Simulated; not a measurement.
Spin states of NaF, started from a rough parent molecule geometry. Each multiplicity (1, 3) was relaxed separately, from its own PBE0/def2-TZVP geometry; that of the singlet:

```xyz
2

Na    -0.5222    -0.4118    -0.6939
F      0.5222     0.4118     0.6939
```

Charge 0. Energies are electronic, without zero-point terms. Runs at multiplicity 5 are not shown (unconverged, doubtful or too high), so this orders the listed states alone. The multiplicity alone is fixed; the spatial state is the one that the search reached.

Results with frozen-core CCSD(T)/def2-TZVP (unrestricted):

```tsv
state	ΔE (kcal/mol)	<S²> of the reference	point group	bonding	Hessian
singlet	0.0	0.00	C∞v	same bonds	minimum
triplet	106.8	2.00	C∞v	separated Na + F (closest contact Na···F 5.5 Å), [F].[Na]	shallow minimum of a very loose contact (lowest mode 8 cm⁻¹)
```

- singlet: Bond lengths (Å): Na1–F2 1.921.
- triplet: Shortest distance (Å): Na1···F2 5.47.

Frozen core orbitals: 2, fewer than the noble-gas cores hold.
triplet: Which piece holds the spin is not read from the run.
triplet: Distances between the pieces and their soft modes are only loosely converged.
